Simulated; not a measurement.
A nudged elastic band was laid between two geometries of CH2BCl2F (7 atoms, charge 0, multiplicity 1).

These are results of RKS PBE0-D4/cc-pVDZ, not measurements.

* movable images: 7
* climbing image: yes
* spring: 5.0 eV/Å²
* optimiser: quadratic models (default)
* start path: through a guess of the saddle point
* force threshold: 0.03 eV/Å
* iteration limit: 49
* end points: relaxed

First end point:

```xyz
7
Properties=species:S:1:pos:R:3
F 1.694 -0.966 0.031
B 0.398 -0.773 0.192
Cl -0.558 -2.107 0.830
C -0.319 0.575 -0.154
Cl 0.776 1.830 -0.796
H -0.815 0.976 0.744
H -1.115 0.398 -0.894
```

Last end point:

```xyz
7
Properties=species:S:1:pos:R:3
F -0.783 -1.684 0.658
B 0.166 -0.842 0.253
Cl 1.813 -1.420 0.237
C -0.290 0.598 -0.171
Cl 0.999 1.689 -0.731
H -0.800 1.076 0.681
H -1.043 0.515 -0.972
```

What changes between the two ends?

No bond is made or broken. The dihedral Cl3–B2–C4–Cl5 goes from -180 to 1°.

Give the energies along the band, and the barrier.

It converged. The highest image is number 6 of 0 to 8, 1.2 kcal/mol above the first end and 0.6 kcal/mol above the last; the last end lies 0.6 kcal/mol above the first. Beside the main top the profile has a ripple of under 15 meV (maxima at images 3, 6), which may be a very shallow well or noise. A vibrational analysis at the climbing image gives one clearly imaginary mode, 47i cm⁻¹: a first-order saddle point.

| image | path coordinate (Å) | energy (kcal/mol) | dihedral Cl3–B2–C4–Cl5 (°) |
| --- | --- | --- | --- |
| 0 | 0.00 | 0.0 | -180 |
| 1 | 0.55 | 0.3 | -159 |
| 2 | 1.10 | 0.9 | -138 |
| 3 | 1.64 | 1.0 | -115 |
| 4 | 2.19 | 0.8 | -93 |
| 5 | 2.74 | 1.1 | -71 |
| 6 | 3.29 | 1.2 | -49 |
| 7 | 3.89 | 0.8 | -24 |
| 8 | 4.50 | 0.6 | 1 |

What is the geometry of the highest image?


```xyz
7
Properties=species:S:1:pos:R:3
F 0.240 -1.120 1.625
B 0.255 -0.785 0.339
Cl 0.882 -1.960 -0.797
C -0.325 0.608 -0.106
Cl 0.789 1.452 -1.226
H -0.500 1.266 0.756
H -1.280 0.472 -0.637
```

Run time: 3.6 min on 1 thread of AMD EPYC 7R13 Processor (Zen 3) (shared host), peak memory 0.2 GiB.
